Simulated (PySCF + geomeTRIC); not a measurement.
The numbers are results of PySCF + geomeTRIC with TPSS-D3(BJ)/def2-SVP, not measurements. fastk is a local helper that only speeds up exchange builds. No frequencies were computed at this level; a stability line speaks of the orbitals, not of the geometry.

```python
import json, numpy as np
from pyscf import gto, dft
from fastk import lowrank_exchange
atoms = """
Cr     0.000049     0.000206    -0.000077
F      1.415218    -0.611432    -0.740055
F     -1.474777     0.025243    -0.865313
F      0.059511     0.585984     1.605445
"""
def scf(charge, spin, dm0=None):
    mol = gto.M(atom=atoms, basis='def2-svp', ecp={}, charge=charge, spin=spin, verbose=3, max_memory=3780)
    mf = dft.KS(mol, xc='tpss').density_fit(auxbasis="def2-universal-jkfit")
    mf.disp = 'd3bj'
    mf.grids.level = 3
    mf.conv_tol = 1e-8
    mf.max_cycle = 120
    mf.level_shift = 0.25
    mf.kernel(dm0)
    if not mf.converged:
        mf = mf.newton().run(mf.mo_coeff, mf.mo_occ).undo_soscf()
    return mf
mf = scf(0, 3)
lowrank_exchange(mf)  # same exchange matrices as the stock routine, built faster for response steps
mo, _, stable, _ = mf.stability(return_status=True)
if not stable:
    mf.kernel(mf.make_rdm1(mo, mf.mo_occ))
del mf.get_jk
from pyscf.geomopt.geometric_solver import kernel as optimize
path = []
done, mol = optimize(mf, maxsteps=120, assert_convergence=False, callback=lambda env: path.append((env["energy"], bool(env["g_scanner"].converged))))
res = dict(converged=bool(done and path[-1][1]), energy=path[-1][0], path=[e for e, c in path], xyz=mol.atom_coords(unit="Angstrom").tolist(), nao=mol.nao)
json.dump(res, open("result.json", "w"))
```

Output:

```
converged SCF energy = -1343.8130128771  <S^2> = 3.7741328  2S+1 = 4.0120482
<class 'pyscf.df.df_jk.DFUKS'> wavefunction is stable in the internal stability analysis
Geometry optimization cycle 1
converged SCF energy = -1343.81301282306  <S^2> = 3.7741432  2S+1 = 4.0120534
cycle 1: E = -1343.81301282  dE = -1343.81  norm(grad) = 0.00782486
Geometry optimization cycle 2
converged SCF energy = -1343.8131162274  <S^2> = 3.775072  2S+1 = 4.0125164
cycle 2: E = -1343.81311623  dE = -0.000103404  norm(grad) = 0.000733443
Geometry optimization cycle 3
converged SCF energy = -1343.81312482133  <S^2> = 3.7752773  2S+1 = 4.0126188
cycle 3: E = -1343.81312482  dE = -8.59393e-06  norm(grad) = 0.00165941
Geometry optimization cycle 4
converged SCF energy = -1343.81307533696  <S^2> = 3.7758443  2S+1 = 4.0129014
cycle 4: E = -1343.81307534  dE = 4.94844e-05  norm(grad) = 0.00714391
Geometry optimization cycle 5
converged SCF energy = -1343.81312303254  <S^2> = 3.7755046  2S+1 = 4.012732
cycle 5: E = -1343.81312303  dE = -4.76956e-05  norm(grad) = 0.00447119
Geometry optimization cycle 6
converged SCF energy = -1343.81311673084  <S^2> = 3.7744736  2S+1 = 4.0122181
cycle 6: E = -1343.81311673  dE = 6.30169e-06  norm(grad) = 0.00387729
Geometry optimization cycle 7
converged SCF energy = -1343.8131184971  <S^2> = 3.7745294  2S+1 = 4.0122459
cycle 7: E = -1343.8131185  dE = -1.76625e-06  norm(grad) = 0.00360146
Geometry optimization cycle 8
converged SCF energy = -1343.81312966898  <S^2> = 3.7746629  2S+1 = 4.0123125
cycle 8: E = -1343.81312967  dE = -1.11719e-05  norm(grad) = 0.00252792
Geometry optimization cycle 9
converged SCF energy = -1343.81313589451  <S^2> = 3.7747752  2S+1 = 4.0123685
cycle 9: E = -1343.81313589  dE = -6.22552e-06  norm(grad) = 0.00169185
Geometry optimization cycle 10
converged SCF energy = -1343.81314124038  <S^2> = 3.7749724  2S+1 = 4.0124667
cycle 10: E = -1343.81314124  dE = -5.34588e-06  norm(grad) = 0.000559074
Geometry optimization cycle 11
converged SCF energy = -1343.81313983091  <S^2> = 3.775027  2S+1 = 4.012494
cycle 11: E = -1343.81313983  dE = 1.40948e-06  norm(grad) = 0.00050778
Geometry optimization cycle 12
converged SCF energy = -1343.81314131506  <S^2> = 3.7750165  2S+1 = 4.0124888
cycle 12: E = -1343.81314132  dE = -1.48415e-06  norm(grad) = 0.000521094
<class 'geometric.internal.Distance'> : 3
<class 'geometric.internal.Angle'> : 2
<class 'geometric.internal.OutOfPlane'> : 1
<class 'geometric.internal.TranslationX'> : 1
<class 'geometric.internal.TranslationY'> : 1
<class 'geometric.internal.TranslationZ'> : 1
<class 'geometric.internal.RotationA'> : 1
<class 'geometric.internal.RotationB'> : 1
<class 'geometric.internal.RotationC'> : 1
Step    0 : Gradient = 3.912e-03/4.668e-03 (rms/max) Energy = -1343.8130128231
Step    1 : Displace = 6.504e-03/7.793e-03 (rms/max) Trust = 1.000e-01 (=) Grad = 3.667e-04/4.658e-04 (rms/max) E (change) = -1343.8131162274 (-1.034e-04) Quality = 0.983
Step    2 : Displace = 2.819e-03/4.134e-03 (rms/max) Trust = 1.414e-01 (+) Grad = 8.297e-04/1.125e-03 (rms/max) E (change) = -1343.8131248213 (-8.594e-06) Quality = 0.349
Step    3 : Displace = 1.613e-02/2.612e-02 (rms/max) Trust = 1.414e-01 (=) Grad = 3.572e-03/4.406e-03 (rms/max) E (change) = -1343.8130753370 (+4.948e-05) Quality = -0.304
Step    4 : Displace = 2.954e-03/3.379e-03 (rms/max) Trust = 8.064e-03 (-) Grad = 2.236e-03/2.816e-03 (rms/max) E (change) = -1343.8131230325 (-4.770e-05) Quality = 1.253
Step    5 : Displace = 7.198e-03/9.422e-03 (rms/max) Trust = 1.140e-02 (+) Grad = 1.939e-03/2.284e-03 (rms/max) E (change) = -1343.8131167308 (+6.302e-06) Quality = -0.050
Step    6 : Displace = 1.746e-03/2.604e-03 (rms/max) Trust = 3.599e-03 (-) Grad = 1.801e-03/2.120e-03 (rms/max) E (change) = -1343.8131184971 (-1.766e-06) Quality = 0.067
Step    7 : Displace = 8.918e-04/1.099e-03 (rms/max) Trust = 8.729e-04 (-) Grad = 1.242e-03/1.488e-03 (rms/max) E (change) = -1343.8131296690 (-1.117e-05) Quality = 1.011
Step    8 : Displace = 7.286e-04/9.114e-04 (rms/max) Trust = 1.234e-03 (+) Grad = 8.130e-04/9.685e-04 (rms/max) E (change) = -1343.8131358945 (-6.226e-06) Quality = 1.028
Step    9 : Displace = 1.740e-03/1.984e-03 (rms/max) Trust = 1.746e-03 (+) Grad = 1.461e-04/1.790e-04 (rms/max) E (change) = -1343.8131412404 (-5.346e-06) Quality = 1.120
Step   10 : Displace = 2.112e-03/3.346e-03 (rms/max) Trust = 2.469e-03 (+) Grad = 6.614e-05/9.884e-05 (rms/max) E (change) = -1343.8131398309 (+1.409e-06) Quality = -1.896
Step   11 : Displace = 1.079e-03/1.637e-03 (rms/max) Trust = 1.056e-03 (x) Grad = 9.578e-05/1.478e-04 (rms/max) E (change) = -1343.8131413151 (-7.468e-08) Quality = 0.136
Converged! =D
```

Cost: around 9 core-minutes (rough).
